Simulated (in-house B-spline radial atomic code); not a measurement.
A calculation on Md3+ (an excited or competing configuration): its settings, and results tabulated from the run. All numbers are computed (Dirac-Hartree-Fock, average of the jj configuration; Fermi nucleus of rms radius 5.89206 fm) with an all-electron radial atomic-structure program (B-spline basis), not measured.

In the input, a minus or plus after the letter marks the j = l - 1/2 or j = l + 1/2 subshell.

Command:
```bash
python run_scf.py task.json out
```
Settings (nuclear radius in fm, mass in u):
```
Z                101
configuration    1s2 2s2 2p6 3s2 3p6 3d10 4s2 4p6 4d10 4f-5 4f+8 5s2 5p6 5d10 5f-6 5f+6 6s2 6p6 8s1
hamiltonian      dirac
method           hf
spin_polarised   False
nucleus          fermi
rms_radius       5.89206
atomic_mass      258.09843
speed_of_light   137.035999084
```

Output (hartree, bohr):
```
 radial grid: 80 intervals, B-splines of order 8, outer radius 60 bohr

 iter        energy (Eh)    residual
    1      -35752.496180    2.52e+00
    2      -35761.841183    5.25e-01
    3      -35767.698047    1.22e-01
    4      -35767.921914    3.97e-02
    5      -35767.948200    1.31e-02
    6      -35767.950156    2.04e-03
    7      -35767.950213    1.25e-03
    8      -35767.950254    2.22e-04
    9      -35767.950255    5.38e-06
   10      -35767.950255    1.02e-06
   11      -35767.950255    1.77e-07

 total energy                    -35767.95025
 kinetic                           46342.5985
 electron-nucleus                 -94522.6095
 electron-electron                 12412.0608

 first-order corrections (not in the total)
   Gaunt                            59.3977
   retardation                      -6.1831
   frequency dependence             -1.5823
   self-energy                      51.5705
   Uehling                         -15.0243
   Wichmann-Kroll                    0.8805
   recoil                            0.0409

 orbital      occ     eigenvalue          <r>       <r^2>       <1/r>       <r^4>     <1/r^2>       r_max    small
 1s1/2      2.000     -5392.7609    0.0118112 0.000198894     146.357 1.17315e-07     63548.5     0.00678  1.59e-01
 2s1/2      2.000     -1054.6859    0.0486415  0.00288023     37.8718 1.51028e-05     11071.1     0.04182  3.82e-02
 2p1/2      2.000     -1019.7509    0.0388327   0.0019401     37.8871 8.38098e-06     3679.69     0.02897  3.85e-02
 2p3/2      4.000      -793.2504     0.050334   0.0030924     25.4016 1.88833e-05     889.853     0.03911  3.11e-02
 3s1/2      2.000      -279.4453     0.127238   0.0187078       13.61 0.000535137     2662.84      0.1187  1.33e-02
 3p1/2      2.000      -263.3985     0.118886   0.0166439     13.5249 0.000446169     927.765      0.1093  1.33e-02
 3p3/2      4.000      -209.5034     0.139355   0.0226252     10.2185 0.000803911     228.768      0.1291  1.11e-02
 3d3/2      4.000      -184.7728     0.119636   0.0168064     10.1019 0.000497982     129.249     0.09862  1.10e-02
 3d5/2      6.000      -174.6410     0.125545   0.0183824     9.50295 0.000585741     111.152      0.1038  1.05e-02
 4s1/2      2.000       -78.4533     0.273775   0.0847595     5.84003   0.0102579     750.293      0.2629  5.01e-03
 4p1/2      2.000       -70.9111     0.270673    0.083537     5.73275   0.0101909     260.069      0.2582  4.91e-03
 4p3/2      4.000       -56.0041     0.308131    0.107912     4.63322   0.0168862      66.307      0.2946  4.14e-03
 4d3/2      4.000       -44.1421     0.301625    0.104778     4.45222   0.0167601     36.2359      0.2813  3.90e-03
 4d5/2      6.000       -41.6114     0.312253    0.112066     4.24619   0.0190899     31.3612      0.2915  3.72e-03
 4f5/2      5.000       -26.1789     0.296014    0.101981     3.98727   0.0186015     19.1365       0.243  3.34e-03
 4f7/2      8.000       -25.4739     0.299175    0.103545     3.92482   0.0183288     18.4251      0.2471  3.28e-03
 5s1/2      2.000       -20.0756     0.556435    0.346147     2.63954    0.167151     205.094      0.5332  1.72e-03
 5p1/2      2.000       -16.8855     0.572783    0.368505     2.52768    0.192939     68.4393      0.5435  1.62e-03
 5p3/2      4.000       -12.9284     0.649268    0.473152     2.11566    0.318584     17.7175      0.6139  1.33e-03
 5d3/2      4.000        -8.2044     0.707756    0.568867     1.89602    0.486294     8.73061      0.6478  1.11e-03
 5d5/2      6.000        -7.5255     0.733085    0.609985      1.8142     0.55925     7.52902      0.6697  1.04e-03
 5f5/2      6.000        -2.1892     0.951561      1.0756     1.38734     2.13575     3.32253      0.7727  6.56e-04
 5f7/2      6.000        -2.0799     0.976872     1.13351     1.33819     2.39145     3.02471      0.7846  6.08e-04
 6s1/2      2.000        -4.2342      1.21064     1.63709      1.1177     3.83381     43.2368       1.112  4.36e-04
 6p1/2      2.000        -3.1491      1.31395     1.93603     1.02038     5.46172     13.1847       1.189  3.74e-04
 6p3/2      4.000        -2.4084      1.54095     2.65779    0.837571      10.286     3.13473       1.383  2.67e-04
 8s1/2      1.000        -0.5638      5.43162     32.6906    0.237468     1430.69     2.24154       5.398  3.04e-05
```

Run time, properties included: 1.3 s on 1 thread of Intel(R) Xeon(R) 6975P-C, on a shared host.

For the Dirac Hamiltonian the kinetic term is c α·p + (β - 1)c².
